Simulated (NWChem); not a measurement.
System: GaH5O; SMILES of its parts O.[GaH3]

The following NWChem deck was run.

```
start job
memory heap 200 mb stack 900 mb global 1100 mb
geometry units angstroms noautosym nocenter noautoz
  Ga    -0.026095    -0.492659     0.019269
  H      1.469857    -0.569925    -0.493681
  H     -0.274694    -0.584118     1.580348
  H     -1.196826    -0.850317    -0.967605
  O     -0.117312     1.686126    -0.043594
  H      0.734099     2.041879    -0.327963
  H     -0.266131     2.034692     0.844481
end
basis spherical
  Ga library pcsseg-1
  H library pcsseg-1
  O library pcsseg-1
end
dft
  xc xpbe96 cpbe96
  iterations 150
end
property
  shielding 5 1 2 4 5 6
  efieldgrad
end
task dft property
```

Parts of the log:

```
             Northwest Computational Chemistry Package (NWChem) 7.3.0
             --------------------------------------------------------

                             Geometry "geometry" -> ""
                             -------------------------

 Output coordinates in angstroms (scale by  1.889725989 to convert to a.u.)

  No.       Tag          Charge          X              Y              Z
 ---- ---------------- ---------- -------------- -------------- --------------
    1 Ga                  31.0000    -0.02609500    -0.49265900     0.01926900
    2 H                    1.0000     1.46985700    -0.56992500    -0.49368100
    3 H                    1.0000    -0.27469400    -0.58411800     1.58034800
    4 H                    1.0000    -1.19682600    -0.85031700    -0.96760500
    5 O                    8.0000    -0.11731200     1.68612600    -0.04359400
    6 H                    1.0000     0.73409900     2.04187900    -0.32796300
    7 H                    1.0000    -0.26613100     2.03469200     0.84448100

 Effective nuclear repulsion energy (a.u.)     118.7826185363

  pbe96 is a nonlocal functional; adding pw91lda local functional.
                              NWChem Property Module
                              ----------------------

  itol2e modified to match energy
  convergence criterion.

                                 NWChem DFT Module
                                 -----------------

 Summary of "ao basis" -> "ao basis" (spherical)
 ------------------------------------------------------------------------------
       Tag                 Description            Shells   Functions and Types
 ---------------- ------------------------------  ------  ---------------------
 Ga                         pcsseg-1                15       41   5s7p3d
 H                          pcsseg-1                 3        5   2s1p
 O                          pcsseg-1                 7       17   3s3p1d

  itol2e modified to match energy
  convergence criterion.

[...]

          -----------------------------------------
          Chemical Shielding Tensors (GIAO, in ppm)
          -----------------------------------------

                                NWChem CPHF Module
                                ------------------

  scftype          =     RHF
  nclosed          =       22
  nopen            =        0
  variables        =     1342
  # of vectors     =        3
  tolerance        = 0.10D-03
  level shift      = 0.00D+00
  max iterations   =       50
  max subspace     =       30

 SCF residual:    2.9156150150748248E-004

Iterative solution of linear equations
  No. of variables     1342
  No. of equations        3
  Maximum subspace       30
        Iterations       50
       Convergence  1.0D-04

   iter   nsub   residual    time
   ----  ------  --------  ---------
     1      3    9.81D-05      58.9

      Atom:    1  Ga
        Diamagnetic
   2636.6490     -0.4248      0.1112
     -0.4248   2643.0384     -0.3139
      0.1112     -0.3139   2636.6019

        Paramagnetic
  -1358.7269    -25.4348     35.9907
    -25.4348  -1146.8162    -19.5841
     35.9907    -19.5841  -1371.4498

        Total Shielding Tensor
   1277.9221    -25.8596     36.1018
    -25.8596   1496.2221    -19.8979
     36.1018    -19.8979   1265.1520

           isotropic =    1346.4321
          anisotropy =     232.9332

          Principal Components and Axis System
                 1           2           3
             1501.7209   1302.7080   1234.8673

      1        -0.1305      0.7534     -0.6445
      2         0.9861      0.1661     -0.0056
      3        -0.1029      0.6362      0.7646

      Atom:    2  H
        Diamagnetic
     38.5605     -2.0716     -6.0886
     -2.0716     23.2104      0.6142
     -6.0886      0.6142     22.7968

        Paramagnetic
     -5.5257      0.3353      1.7361
      0.3353      0.6108     -0.1392
      1.7361     -0.1392     -1.5266

        Total Shielding Tensor
     33.0348     -1.7363     -4.3526
     -1.7363     23.8212      0.4750
     -4.3526      0.4750     21.2702

           isotropic =      26.0421
          anisotropy =      13.0849

          Principal Components and Axis System
                 1           2           3
               34.7654     23.5282     19.8327

      1         0.9375      0.1462      0.3159
      2        -0.1621      0.9865      0.0246
      3        -0.3081     -0.0742      0.9485

      Atom:    3  H
        Diamagnetic
     31.7009      3.9234      9.3062
      3.9234     23.8671      3.3213
      9.3062      3.3213     28.5130

        Paramagnetic
     -3.5428     -1.1805     -2.2955
     -1.1805      0.1933     -0.9871
     -2.2955     -0.9871     -2.7530

        Total Shielding Tensor
     28.1581      2.7429      7.0107
      2.7429     24.0604      2.3342
      7.0107      2.3342     25.7600

           isotropic =      25.9928
          anisotropy =      13.8597

          Principal Components and Axis System
                 1           2           3
               35.2326     22.8994     19.8465

      1         0.7273     -0.2377     -0.6438
      2         0.3068      0.9518     -0.0048
      3         0.6139     -0.1941      0.7652

      Atom:    4  O
        Diamagnetic
    378.4335      5.9848     -8.4321
      5.9848    387.0452      5.1071
     -8.4321      5.1071    381.1988

        Paramagnetic
    -51.5740      1.8531    -32.4726
      1.8531    -75.9017      1.2532
    -32.4726      1.2532    -41.1761

[...]
```

Level: PBE/pcSseg-1, GIAO. Geometry: optimised at PBE0/def2-SVP. NWChem prints the field gradient with the sign opposite to the second derivative of the potential. The output numbers the shielded atoms by their place in the input's list. The printed shielding anisotropy is the first printed principal value minus the mean of the other two.
